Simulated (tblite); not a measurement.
Task: What does the GFN2-xTB structure of `N#Cc1cccc2scnc12` look like in three dimensions?

Result: 
```
atom  x, y, z in Å
N1    -0.217    3.671   -0.127
C2    -0.309    2.530   -0.095
C3    -0.460    1.125   -0.058
C4    -1.722    0.545   -0.100
C5    -1.877   -0.836   -0.067
C6    -0.783   -1.678    0.011
C7     0.480   -1.111    0.056
S8     2.030   -1.892    0.155
C9     2.759   -0.301    0.142
N10    1.965    0.691    0.073
C11    0.665    0.290    0.022
H12   -2.590    1.185   -0.161
H13   -2.870   -1.257   -0.102
H14   -0.903   -2.750    0.038
H15    3.826   -0.204    0.191
```

Orientation and origin are arbitrary. Atoms count from 1 in this order. The 5-membered ring C7–S8–C9–N10–C11 has internal angles of 87.9° to 116.7° (sum 540°, against 540° for a flat polygon); it is planar, 0.00 Å rms from its mean plane, widest ring torsion 0°. The 11 heavy atoms lie in one plane (0.001 Å rms). The 6-membered ring C3–C4–C5–C6–C7–C11 has internal angles of 118.3° to 121.6°; it is planar, 0.00 Å rms from its mean plane, widest ring torsion 0°. The 3 C–N bonds span 1.146 Å (N1≡C2, drawn triple) to 1.361 Å (N10–C11, aromatic), a spread of 0.215 Å.

Bonds between heavy atoms (Å): N1≡C2 1.146, C2–C3 1.413, C3–C4 1.390, C4–C5 1.390, C5–C6 1.383, C6–C7 1.386, C7–S8 1.738, S8–C9 1.749, C9–N10 1.273, N10–C11 1.361, C3–C11 1.403, C7–C11 1.414.

Structure optimised with GFN2-xTB, isolated species.

Point group: Cs (tolerance 0.08 Å). Its GFN2-xTB frequencies are all real (lowest 96 cm⁻¹).

The run took 0.25 s wall on one thread, Intel Xeon Platinum 8488C (x86_64), shared host. These figures are those of the optimisation.

All values are computed, not measured.
